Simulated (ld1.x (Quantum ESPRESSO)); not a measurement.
**Scattering properties, PAW potential for Mg**

```
Element                 : Mg
Generator               : ld1.x (Quantum ESPRESSO) 7.5
Type                    : PAW
Functional              : PBE
Relativity              : non-relativistic
Frozen core             : [He]
Valence charge          : 10
Reference configuration : 2s2 2p6 3s2 3p0
Partial waves           : 2s (bound): rcut 1.10, rcutus 1.30 bohr; 3s (bound): rcut 1.10, rcutus 1.30 bohr; 2p (bound): rcut 1.25, rcutus 1.55 bohr; 3p (bound, empty): rcut 1.25, rcutus 1.55 bohr; 3d channel at -0.05 Ry: rcut 1.65, rcutus 1.80 bohr
Local potential         : all-electron potential smoothed inside 1.45 bohr (lloc = -1)
Core correction         : a·sin(br)/r model core, default radius (ld1.x builds one for every PAW set, though the input has nlcc=.false.)
Augmentation charge     : PSQ, inside the norm-conserving radii
```

The phase is arctan(r·u′/u) with u = r·R(r), unwrapped; energies in Ry, scanned from -8 to 5 Ry. A pole is an energy at which the radial function vanishes at the test radius. The pseudo phase is shifted by a multiple of π to meet the all-electron one at the reference energy, and phase errors are pseudo minus all-electron; the curves can meet again beyond the range given. Levels narrower than the energy grid can be missing from the lists of poles.

| channel | radius (bohr) | reference energy (Ry) | poles, all-electron | poles, pseudo | unbroken range about the reference energy with phases within 0.05 rad | phase error 1 Ry above the reference energy (rad) |
| --- | --- | --- | --- | --- | --- | --- |
| s | 1.96 | -0.35 | -5.79, 4.55 | -5.79, 4.50 | the whole range | -0.001 |
| p | 1.96 | -0.10 | -3.33 | -3.33 | the whole range | -0.000 |
| d | 1.96 | -0.05 | 4.89 | none | the whole range | +0.001 |

Phases in the d channel:

```json
{"E (Ry)": "-8.00", "all-electron": "1.397", "pseudo": "1.397"}
{"E (Ry)": "-7.52", "all-electron": "1.393", "pseudo": "1.393"}
{"E (Ry)": "-7.04", "all-electron": "1.387", "pseudo": "1.387"}
{"E (Ry)": "-6.56", "all-electron": "1.381", "pseudo": "1.381"}
{"E (Ry)": "-6.08", "all-electron": "1.375", "pseudo": "1.375"}
{"E (Ry)": "-5.60", "all-electron": "1.367", "pseudo": "1.367"}
{"E (Ry)": "-5.12", "all-electron": "1.359", "pseudo": "1.359"}
{"E (Ry)": "-4.64", "all-electron": "1.350", "pseudo": "1.350"}
{"E (Ry)": "-4.16", "all-electron": "1.340", "pseudo": "1.340"}
{"E (Ry)": "-3.68", "all-electron": "1.328", "pseudo": "1.328"}
{"E (Ry)": "-3.20", "all-electron": "1.314", "pseudo": "1.314"}
{"E (Ry)": "-2.72", "all-electron": "1.298", "pseudo": "1.298"}
{"E (Ry)": "-2.24", "all-electron": "1.278", "pseudo": "1.278"}
{"E (Ry)": "-1.76", "all-electron": "1.254", "pseudo": "1.254"}
{"E (Ry)": "-1.28", "all-electron": "1.223", "pseudo": "1.223"}
{"E (Ry)": "-0.80", "all-electron": "1.183", "pseudo": "1.183"}
{"E (Ry)": "-0.32", "all-electron": "1.126", "pseudo": "1.126"}
{"E (Ry)": "0.16", "all-electron": "1.043", "pseudo": "1.043"}
{"E (Ry)": "0.64", "all-electron": "0.908", "pseudo": "0.908"}
{"E (Ry)": "1.12", "all-electron": "0.661", "pseudo": "0.663"}
{"E (Ry)": "1.60", "all-electron": "0.179", "pseudo": "0.186"}
{"E (Ry)": "2.08", "all-electron": "-0.507", "pseudo": "-0.495"}
{"E (Ry)": "2.56", "all-electron": "-0.988", "pseudo": "-0.975"}
{"E (Ry)": "3.04", "all-electron": "-1.235", "pseudo": "-1.224"}
{"E (Ry)": "3.52", "all-electron": "-1.374", "pseudo": "-1.363"}
{"E (Ry)": "4.00", "all-electron": "-1.463", "pseudo": "-1.451"}
{"E (Ry)": "4.48", "all-electron": "-1.527", "pseudo": "-1.514"}
{"E (Ry)": "4.96", "all-electron": "-1.577", "pseudo": "-1.563"}
```

The calculation behind this needed 0.55 s (wall time) on one thread (processor not recorded).
